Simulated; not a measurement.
Reaction (redistribution): `O=C1O[SiH]1F` + `OCO[SiH2]F` → `O=C1O[Si]1(F)F` + `OCO[SiH3]`

Computed with an electronic-structure code on PBE0-D4/def2-TZVP structures; ΔE is electronic, products minus reactants. CCSD(T)/CBS adds triple-zeta CCSD(T) − MP2 to the extrapolated MP2 energy (def2 sets, frozen cores). DFT in def2-TZVPP. Each species was taken in one conformer, which may not be the lowest.

```json
{"species": "`O=C1O[SiH]1F`", "ωB97M-V energy (Eh)": "-578.59384"}
{"species": "`OCO[SiH2]F`", "ωB97M-V energy (Eh)": "-581.02658"}
{"species": "`O=C1O[Si]1(F)F`", "ωB97M-V energy (Eh)": "-677.94023"}
{"species": "`OCO[SiH3]`", "ωB97M-V energy (Eh)": "-481.67263"}
```

Work out ΔE.

ΔE = (-677.94023) + (-481.67263) − (-578.59384) − (-581.02658) = 0.00756 Eh = +19.8 kJ/mol. CCSD(T)/CBS gives +19.9 kJ/mol.

Largest T1 diagnostic among the species: 0.017.

In def2-TZVPP, CCSD(T) changes the Hartree–Fock value by −3.8 kJ/mol (the triples alone add −0.6 kJ/mol) and MP2 changes it by −3.4 kJ/mol.

Wall-clock times of runs on species here (6 to 10 atoms): PBE0-D4/def2-TZVPP single point (4 runs), 2.2 to 3.5 s each; CCSD(T)/def2-TZVPP single point (4 runs), 71 s to 2.4 min each. They ran on 2 to 4 threads of Arm Neoverse V1. The hosts were shared with other jobs. The program was a development build.
